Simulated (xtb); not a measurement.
The aim was a calculation of MoO$_{4}$ (SMILES [O]=[Mo-2](=[O])(=[O])=[O]), charge -2, singlet, at a GFN2-xTB geometry (such geometries of metal compounds can be far from the true shape), atoms displaced at random by about 0.06 Å a coordinate with xtb with GFN2-xTB.

xtb was given this input:
```
$ xtb mol.xyz --gfn 2 --chrg -2 --uhf 0 --opt --iterations 3 --json

# file mol.xyz
5

Mo     0.07334071     0.06305001     0.01426093
O      1.43659440    -0.38420775    -0.96922184
O      0.46283878     0.29767224     1.61999218
O     -0.81851302     1.32046363    -0.63964510
O     -0.98003913    -1.46198526    -0.04710422
```

Output, abridged:

```
          :  Broyden damping             0.4000000          :
          :  net charge                         -2          :
          :  unpaired electrons                  0          :
          ...................................................

 iter      E             dE          RMSdq      gap      omega  full diag
   1    -18.2399115 -0.182399E+02  0.118E+01    4.05       0.0  T
   2    -18.2747504 -0.348389E-01  0.119E+01    6.93       1.0  T
   3    -18.7349235 -0.460173E+00  0.482E+00    5.24       1.0  T

   *** convergence criteria cannot be satisfied within 3 iterations ***

         #    Occupation            Energy/Eh            Energy/eV
      -------------------------------------------------------------
         1        2.0000           -0.2798694              -7.6156
       ...           ...                  ...                  ...
        10        2.0000           -0.0531457              -1.4462
        11        2.0000           -0.0336675              -0.9161
        12        2.0000           -0.0263424              -0.7168
        13        2.0000           -0.0238656              -0.6494
        14        2.0000           -0.0117846              -0.3207
        15        2.0000           -0.0039324              -0.1070
ERROR STOP

Error termination. Backtrace:
        16        2.0000           -0.0020358              -0.0554 (HOMO)
        17                          0.1903971               5.1810 (LUMO)
        18                          0.1952009               5.3117
        19                          0.2496899               6.7944
        20                          0.2842387               7.7345
        21                          0.2876359               7.8270
       ...                                ...                  ...
        25                          0.6695086              18.2183
      -------------------------------------------------------------
                  HL-Gap            0.1924329 Eh            5.2364 eV
             Fermi-level            0.0941806 Eh            2.5628 eV

########################################################################
[ERROR] Program stopped due to fatal error
-3- Single point calculation terminated
-2- xtb_calculator_singlepoint: Electronic structure method terminated
-1- scf: Self consistent charge iterator did not converge
########################################################################

abnormal termination of xtb
```

Task: Why isn't this the intended calculation, and what should change?

Result: --iterations 3 is too few SCF cycles. The run doesn't converge: `-1- scf: Self consistent charge iterator did not converge`. Mend: leave the default.
```diff
-$ xtb mol.xyz --gfn 2 --chrg -2 --uhf 0 --opt --iterations 3 --json
+$ xtb mol.xyz --gfn 2 --chrg -2 --uhf 0 --opt --json
```
The mended run converges to -18.70596 Eh.
